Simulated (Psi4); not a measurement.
H3B, charge +2, singlet, geometry from GFN2-xTB of the parent state (a state made from the parent by changing its charge); MP2/6-31G* (Psi4).

Here is a job for Psi4.
```
memory 2 GB

molecule mol {
2 1
  B     0.000000    0.000000   -0.000000
  H    -1.135864   -0.056950   -0.250068
  H     0.422067   -0.569597    0.923787
  H     0.713797    0.626546   -0.673719
}

set basis 6-31g*
set reference rhf

energy('mp2')
print_variables()
```

Output, abridged:

```
    SCF Algorithm Type (re)set to DF.

   => Loading Basis Set <=

    Name: 6-31G*
    Role: ORBITAL
    Keyword: BASIS

         ---------------------------------------------------------
                                   SCF
               by Justin Turney, Rob Parrish, Andy Simmonett
                          and Daniel G. A. Smith
                              RHF Reference
         ---------------------------------------------------------

  ==> Geometry <==

    Molecular point group: c1
    Full point group: C1

    Geometry (in Angstrom), charge = 2, multiplicity = 1:

       Center              X                  Y                   Z               Mass
    ------------   -----------------  -----------------  -----------------  -----------------
         B            0.000000000000     0.000000071819    -0.000000000000    11.009305360000
         H           -1.135864000000    -0.056949928181    -0.250068000000     1.007825032230
         H            0.422067000000    -0.569596928181     0.923787000000     1.007825032230
         H            0.713797000000     0.626546071819    -0.673719000000     1.007825032230

  Running in c1 symmetry.

  Rotational constants: A =      8.22379  B =      8.22379  C =      4.11189 [cm^-1]
  Rotational constants: A = 246543.11728  B = 246542.91539  C = 123271.50817 [MHz]
  Nuclear repulsion =    7.603722527871978

  Charge       = 2
  Multiplicity = 1
  Electrons    = 6
  Nalpha       = 3
  Nbeta        = 3

  ==> Algorithm <==

  SCF Algorithm Type is DF.
  DIIS enabled.
  MOM disabled.
  Fractional occupation disabled.
  Guess Type is SAD.
  Energy threshold   = 1.00e-08
  Density threshold  = 1.00e-08
  Integral threshold = 1.00e-12

  ==> Primary Basis <==

  Basis Set: 6-31G*
    Blend: 6-31G*
    Number of shells: 12
    Number of basis functions: 21
    Number of Cartesian functions: 21
    Spherical Harmonics?: false
    Max angular momentum: 2

   => Loading Basis Set <=

    Name: (6-31G* AUX)
    Role: JKFIT
    Keyword: DF_BASIS_SCF

  ==> Integral Setup <==

  SCF_SUBTYPE=INCORE selected. In-core MEM_DF algorithm will be used.
  Using in-core AOs.

  ==> MemDFJK: Density-Fitted J/K Matrices <==

    J tasked:                   Yes
    K tasked:                   Yes
    wK tasked:                   No
    Algorithm:                 Core
    Schwarz Cutoff:           1E-12
    Mask sparsity (%):       0.0000
    Fitting Condition:        1E-10

   => Auxiliary Basis Set <=

  Basis Set: (6-31G* AUX)
    Blend: CC-PVDZ-JKFIT
    Number of shells: 51
    Number of basis functions: 156
    Number of Cartesian functions: 156
    Spherical Harmonics?: false
    Max angular momentum: 3

  Minimum eigenvalue in the overlap matrix is 2.4255400228E-02.
  Reciprocal condition number of the overlap matrix is 4.7174208700E-03.
    Using symmetric orthogonalization.

  ==> Pre-Iterations <==

  SCF Guess: Superposition of Atomic Densities via on-the-fly atomic UHF (no occupation information).

   -------------------------
    Irrep   Nso     Nmo
   -------------------------
     A         21      21
   -------------------------
    Total      21      21
   -------------------------

  ==> Iterations <==

                           Total Energy        Delta E     RMS |[F,P]|

   @DF-RHF iter SAD:   -25.69575087440377   -2.56958e+01   0.00000e+00
   @DF-RHF iter   1:   -24.90460018615926    7.91151e-01   1.51550e-02 ADIIS/DIIS
   @DF-RHF iter   2:   -24.99998700471784   -9.53868e-02   2.43266e-03 ADIIS/DIIS
   @DF-RHF iter   3:   -25.00215062398917   -2.16362e-03   6.22418e-04 ADIIS/DIIS
   @DF-RHF iter   4:   -25.00282026815668   -6.69644e-04   4.85226e-04 ADIIS/DIIS
   @DF-RHF iter   5:   -25.00345595822042   -6.35690e-04   4.29592e-04 ADIIS/DIIS
   @DF-RHF iter   6:   -25.00448975100088   -1.03379e-03   3.13967e-04 ADIIS/DIIS
   @DF-RHF iter   7:   -25.00519384207767   -7.04091e-04   5.97835e-05 DIIS
   @DF-RHF iter   8:   -25.00521405485001   -2.02128e-05   2.22581e-05 DIIS
   @DF-RHF iter   9:   -25.00521762082268   -3.56597e-06   3.53541e-06 DIIS
   @DF-RHF iter  10:   -25.00521762273980   -1.91712e-09   2.45855e-06 DIIS
   @DF-RHF iter  11:   -25.00521763131037   -8.57057e-09   2.24862e-07 DIIS
   @DF-RHF iter  12:   -25.00521763145850   -1.48130e-10   3.37658e-08 DIIS
   @DF-RHF iter  13:   -25.00521763146199   -3.49587e-12   1.81949e-09 DIIS
  Energy and wave function converged.

  ==> Post-Iterations <==

    Orbital Energies [Eh]
    ---------------------

    Doubly Occupied:

       1A     -8.433678     2A     -1.413923     3A     -1.207902

    Virtual:

       4A     -0.886574     5A     -0.567747     6A     -0.290843
       7A     -0.264668     8A     -0.247742     9A     -0.068391
      10A     -0.064287    11A      0.008908    12A      0.013106
      13A      0.436835    14A      0.500381    15A      0.515753
      16A      0.731413    17A      0.753770    18A      1.113991
      19A      1.303767    20A      1.323907    21A      2.977520

    Final Occupation by Irrep:
              A
    DOCC [     3 ]
    NA   [     3 ]
    NB   [     3 ]

  @DF-RHF Final Energy:   -25.00521763146199

   => Energetics <=

    Nuclear Repulsion Energy =              7.6037225278719784
    One-Electron Energy =                 -43.1068738275592622
    Two-Electron Energy =                  10.4979336682252899
    Total Energy =                        -25.0052176314619921

Computation Completed

Properties will be evaluated at   0.000000,   0.000000,   0.000000 [a0]

Properties computed using the SCF density matrix

 Multipole Moments:

 ------------------------------------------------------------------------------------
     Multipole            Electronic (a.u.)      Nuclear  (a.u.)        Total (a.u.)
 ------------------------------------------------------------------------------------

 L = 1.  Multiply by 2.5417464519 to convert [e a0] to [Debye]
 Dipole X            :          0.1335105            0.0000000            0.1335105
 Dipole Y            :         -0.1801807           -0.0000008           -0.1801815
 Dipole Z            :          0.2922221            0.0000000            0.2922221
 Magnitude           :                                                    0.3683534

 ------------------------------------------------------------------------------------

  //>>>>>>>>>>>>>>>>>>>>>>>>>>>>>>>>>>>//
  //               DFMP2               //
  //<<<<<<<<<<<<<<<<<<<<<<<<<<<<<<<<<<<//

   => Loading Basis Set <=

    Name: (6-31G* AUX)
    Role: RIFIT
    Keyword: DF_BASIS_MP2

	 --------------------------------------------------------
	                          DF-MP2
	      2nd-Order Density-Fitted Moller-Plesset Theory

	        Rob Parrish, Justin Turney, Andy Simmonett,
	           Ed Hohenstein, and C. David Sherrill
	 --------------------------------------------------------

   => Auxiliary Basis Set <=

  Basis Set: (6-31G* AUX)
    Blend: CC-PVDZ-RI
    Number of shells: 36
    Number of basis functions: 98
    Number of Cartesian functions: 111
    Spherical Harmonics?: true
    Max angular momentum: 3

	 --------------------------------------------------------
	                 NBF =    21, NAUX =    98
	 --------------------------------------------------------
	   CLASS    FOCC     OCC    AOCC    AVIR     VIR    FVIR
	   PAIRS       0       3       3      18      18       0
	 --------------------------------------------------------

	-----------------------------------------------------------
	 ==================> DF-MP2 Energies <====================
	-----------------------------------------------------------
	 Reference Energy          =     -25.0052176314619921 [Eh]
	 Singles Energy            =      -0.0000000000000000 [Eh]
	 Same-Spin Energy          =      -0.0049175120371425 [Eh]
	 Opposite-Spin Energy      =      -0.0753731311970418 [Eh]
	 Correlation Energy        =      -0.0802906432341843 [Eh]
	 Total Energy              =     -25.0855082746961777 [Eh]
	-----------------------------------------------------------
	 ================> DF-SCS-MP2 Energies <==================
	-----------------------------------------------------------
	 SCS Same-Spin Scale       =       0.3333333333333333 [-]
	 SCS Opposite-Spin Scale   =       1.2000000000000000 [-]
	 SCS Same-Spin Energy      =      -0.0016391706790475 [Eh]
	 SCS Opposite-Spin Energy  =      -0.0904477574364501 [Eh]
	 SCS Correlation Energy    =      -0.0920869281154976 [Eh]
	 SCS Total Energy          =     -25.0973045595774913 [Eh]
	-----------------------------------------------------------

  Variable Map:
  ----------------------------------------------------------------------------
  "CURRENT CORRELATION ENERGY"           =>      -0.080290643234
  "CURRENT ENERGY"                       =>     -25.085508274696
  "CURRENT REFERENCE ENERGY"             =>     -25.005217631462
  "CUSTOM SCS-MP2 CORRELATION ENERGY"    =>      -0.092086928115
  "CUSTOM SCS-MP2 TOTAL ENERGY"          =>     -25.097304559577
  "DD SOLVATION ENERGY"                  =>       0.000000000000
  "HF KINETIC ENERGY"                    =>      25.727258010405
  "HF POTENTIAL ENERGY"                  =>     -50.732475641867
  "HF TOTAL ENERGY"                      =>     -25.005217631462
  "HF VIRIAL RATIO"                      =>       1.971934810206
  "MP2 CORRELATION ENERGY"               =>      -0.080290643234
  "MP2 DOUBLES ENERGY"                   =>      -0.080290643234
  "MP2 OPPOSITE-SPIN CORRELATION ENERGY" =>      -0.075373131197
  "MP2 SAME-SPIN CORRELATION ENERGY"     =>      -0.004917512037
  "MP2 SINGLES ENERGY"                   =>      -0.000000000000
  "MP2 TOTAL ENERGY"                     =>     -25.085508274696
  "NUCLEAR REPULSION ENERGY"             =>       7.603722527872
  "ONE-ELECTRON ENERGY"                  =>     -43.106873827559
  "PCM POLARIZATION ENERGY"              =>       0.000000000000
  "PE ENERGY"                            =>       0.000000000000
  "SCF ITERATION ENERGY"                 =>     -25.005217631462
  "SCF ITERATIONS"                       =>      13.000000000000
  "SCF TOTAL ENERGY"                     =>     -25.005217631462
  "SCS-MP2 CORRELATION ENERGY"           =>      -0.092086928115
  "SCS-MP2 TOTAL ENERGY"                 =>     -25.097304559577
  "TWO-ELECTRON ENERGY"                  =>      10.497933668225

  Array Variable Map:
  ----------------------------------------------------------------------------
  "CURRENT DIPOLE"                       =>       0.133510523656 ... 0.292222148175 1 by 3
  "SCF DIPOLE"                           =>       0.133510523656 ... 0.292222148175 1 by 3
  "SCF TOTAL ENERGIES"                   =>     -25.695750874404 ... -25.005217631462 1 by 14
```
